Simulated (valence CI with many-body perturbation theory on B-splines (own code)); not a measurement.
The numbers below are computed, except where a source is named.
**Run record, Mt LXXIX**

Method: valence CI with perturbative core correlation (CI+MBPT): three valence electrons over a frozen Dirac-Fock core [Ar] 3d10, radial functions for each j: 6 s, 6 p, 5 d, 3 f, 1 g, with the two-electron term Σ2, the three-electron term Σ3, Breit, model QED; selected single and double excitations, second order for the rest, scaled by the run's own slope (own B-spline code, finite nucleus).

Command, and the settings that its task file holds:

```sh
python run_cv.py task.json out
```

```
atom Mt  Z=109  mass_number=277  rms_radius_fm=6.0196
core [Ar] 3d10
valence 4s2 4p1
avg = 1
basis = S
breit = 1
cap = 10000
capref = 1200
cscale = 1
de = 0.0
dress = 0
eps = 2e-08
extrap = 1
h = 0.27
hh = 1
l2 = 3
lcore = 6
maxit = 60
n2 = 5
natural = 1
nlev = 21
nno = [3, 3, 3, 2, 1]
nroot = 26
nsp = [3, 3, 2, 1, 0]
pt2 = 1
qed = 1
rpa = 1
s1 = 0
s2 = 1
s3 = 1
screen = 1
tol = 2e-05
whole = 1
```

It took 18 s on 1 thread of Arm Neoverse V2, on a shared host.

Log. The first blocks belong to the next ion, which gives the ionisation energy. Fields: 2J, parity (1 odd), roots, reference size, generating configurations, candidates as configurations/state functions, variational space P, stored matrix elements, Davidson steps; e2 is the range of second-order energies in hartree. The first line gives the box (bohr), its intervals, the orbitals and the steps of their self-consistent field. Window is the range of levels sought, series limit the energy at which the first omitted orbital would enter, core excitation an estimate of the first excitation out of the core, left out the lowest levels not solved, and shifts from estimates the range by which levels moved from their first estimate, all in cm⁻¹.

```
rmax 1.5 intervals 54 orbitals 36 references ['4s2 4p', '4s2 4d', '4s 4p2', '4s2 4f', '4s 4p 4d'] scf 2 t 0.8
2J=0 par=0 roots 2 ref 15 generators 2 cand 92/92 P 105/105 nnz 0 it 0
2J=0 par=0 roots 2 ref 15 generators 3 cand 2/2 P 106/106 nnz 0 it 0
   second order: generators 4 cand 1/1 e2 -0.00000 -0.00000
reference levels 489, estimated 62, window 13484244 1/cm; series limit 29023355, core excitation 31459209
2J=1 par=1 roots 3 ref 36 generators 6 cand 313/467 P 877/1310 nnz 0 it 3
2J=1 par=1 roots 3 ref 36 generators 8 cand 493/737 P 942/1400 nnz 0 it 4
   second order: generators 12 cand 583/882 e2 -0.00000 -0.00000
2J=1 par=0 roots 3 ref 36 generators 4 cand 301/446 P 810/1185 nnz 0 it 0
2J=1 par=0 roots 3 ref 36 generators 7 cand 354/530 P 877/1277 nnz 0 it 0
   second order: generators 10 cand 457/703 e2 -0.00000 -0.00000
2J=3 par=1 roots 6 ref 57 generators 7 cand 304/682 P 1152/2372 nnz 0 it 4
2J=3 par=1 roots 6 ref 57 generators 12 cand 679/1513 P 1232/2551 nnz 1.1e+06 it 4
   second order: generators 17 cand 599/1334 e2 -0.00000 -0.00000
2J=3 par=0 roots 5 ref 54 generators 5 cand 364/792 P 1105/2293 nnz 0 it 4
2J=3 par=0 roots 5 ref 54 generators 10 cand 511/1126 P 1174/2446 nnz 0 it 4
   second order: generators 16 cand 837/1842 e2 -0.00000 -0.00000
2J=5 par=0 roots 5 ref 56 generators 6 cand 599/1684 P 1252/2815 nnz 1.2e+06 it 4
2J=5 par=0 roots 5 ref 56 generators 10 cand 604/1625 P 1313/2987 nnz 1.4e+06 it 4
   second order: generators 18 cand 758/2005 e2 -0.00000 -0.00000
2J=5 par=1 roots 5 ref 54 generators 6 cand 545/1430 P 1162/2622 nnz 1.1e+06 it 3
2J=5 par=1 roots 5 ref 54 generators 10 cand 694/1796 P 1232/2807 nnz 1.3e+06 it 4
   second order: generators 18 cand 834/2177 e2 -0.00000 -0.00000
2J=7 par=1 roots 3 ref 44 generators 3 cand 386/1036 P 900/1936 nnz 0 it 4
2J=7 par=1 roots 3 ref 44 generators 7 cand 556/1471 P 962/2089 nnz 0 it 4
   second order: generators 16 cand 933/2497 e2 -0.00000 -0.00000
2J=7 par=0 roots 2 ref 43 generators 2 cand 362/996 P 881/1970 nnz 0 it 3
2J=7 par=0 roots 2 ref 43 generators 7 cand 784/2030 P 950/2156 nnz 0 it 4
   second order: generators 10 cand 715/1844 e2 -0.00000 -0.00000
2J=9 par=0 roots 1 ref 31 generators 1 cand 223/544 P 424/919 nnz 0 it 0
2J=9 par=0 roots 1 ref 31 generators 5 cand 746/1638 P 558/1170 nnz 0 it 0
   second order: generators 8 cand 1037/2499 e2 -0.00001 -0.00001
left out: unestimated 19601661, estimated 14569794, shifts from estimates -1 to 1
operators 1.4
```

The Davidson iterations converged. The settings are bad on purpose, so the numbers may not be properties of the ion.

No measured spectrum was set against this ion. As an estimate, large intervals hold to a few tenths of a per cent, small ones and those within an open d or f shell to about a per cent.

* Valence energy: -813.3214 hartree
* Ionisation energy: 7146.9 eV (NIST: 7150 ± 120 eV (theoretical))
* Reference configurations for the orbitals: 4s2 4p, 4s2 4d, 4s 4p2, 4s2 4f, 4s 4p 4d
* Radial orbitals: 36
* Box radius: 1.451 bohr
* Largest variational space: 2987
* Lowest levels: (4s^2 4p1/2) J=1/2 0.0, (4s 4p1/2^2) J=1/2 202.5, (4s^2 4p3/2) J=3/2 820.0, (4s 4p1/2 4p3/2) J=3/2 [a] 996.8, (4s 4p1/2 4p3/2) J=5/2 1012.4, (4s 4p1/2 4p3/2) J=3/2 [b] 1031.4, (4s 4p1/2 4p3/2) J=1/2 1034.5, (4s^2 4d3/2) J=3/2 1116.8, (4p1/2^2 4p3/2) J=3/2 1232.9, (4s^2 4d5/2) J=5/2 1264.5, (4s 4p1/2 4d3/2) J=3/2 [a] 1278.3, (4s 4p1/2 4d3/2) J=5/2 1293.6, (4s 4p1/2 4d3/2) J=1/2 1316.2, (4s 4p1/2 4d3/2) J=3/2 [b] 1321.1 eV

Levels are named by their leading jj configuration (3d3/2^4 stands for four electrons in 3d with j = 3/2), which in mixed levels can hold well under half, so a name can repeat and another be missing. Letters in brackets count levels of one name in rising energy.
